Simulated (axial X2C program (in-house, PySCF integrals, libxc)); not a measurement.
# Spin–orbit effects down a group: molecules with Ga, PBE0

Calculated with an in-house all-electron X2C program for linear molecules (integrals from PySCF), spin-free (one-electron X2C) or two-component (2c: spin–orbit coupling with atomic mean-field Coulomb and Gaunt terms, which also bring small scalar terms), in Dyall basis sets with cores contracted in-house; open shells are unrestricted.

Basis sets: At dyall-cv3z, Br dyall-cv3z, Cl dyall-av3z, F dyall-av3z, Ga dyall-cv3z, I dyall-cv3z.

| molecule | spin-free state | Re (Å) | ωe (cm⁻¹) | De (eV) | 2c state | Re 2c (Å) | ωe 2c (cm⁻¹) | De 2c (eV) |
| --- | --- | --- | --- | --- | --- | --- | --- | --- |
| GaF | M_S = 0, Λ = 0 | 1.783 | 609.1 | 5.93 | Ω = 0 | 1.784 | 608.9 | n/a |
| GaCl | M_S = 0, Λ = 0 | 2.217 | 357.6 | 4.80 | Ω = 0 | 2.218 | 357.5 | n/a |
| GaBr | ? | ? | ? | ? | ? | ? | ? | ? |
| GaI | M_S = 0, Λ = 0 | 2.590 | 213.5 | 3.78 | Ω = 0 | 2.593 | 212.4 | n/a |
| GaAt | M_S = 0, Λ = 0 | 2.672 | 191.3 | 3.52 | Ω = 0 | 2.694 | 184.0 | n/a |

(1) Estimate the 2c Re and ωe of GaBr as the mean of its neighbours in the table.

Each entry is the lowest single determinant of a limited PBE0 search at one distance. De goes to single-determinant-based atoms at the same level (for ions the charge split of lowest energy) and is withheld (n/a) where an atom does not fit its ground term or J level. Main or longest-lived isotopes. The functionals have no current term, which raises determinants with orbital currents.

## Answers

(1) Re ≈ 2.405 Å, ωe ≈ 284.9 cm⁻¹. The PBE0 runs give the row below, so the estimate misses by 0.038 Å and 23.1 cm⁻¹.

```
molecule  spin-free state  Re (Å)  ωe (cm⁻¹)  De (eV)  2c state  Re 2c (Å)  ωe 2c (cm⁻¹)  De 2c (eV)
    GaBr   M_S = 0, Λ = 0   2.367      262.3     4.34     Ω = 0      2.368         261.9         n/a
```

Cost: 10 timed runs behind this (inputs of 2 atoms) took 2.5 to 9.1 s of wall time each (median 4.4 s), on one thread of various Arm Neoverse and Intel Xeon processors. The hosts were shared, so the times are rough.
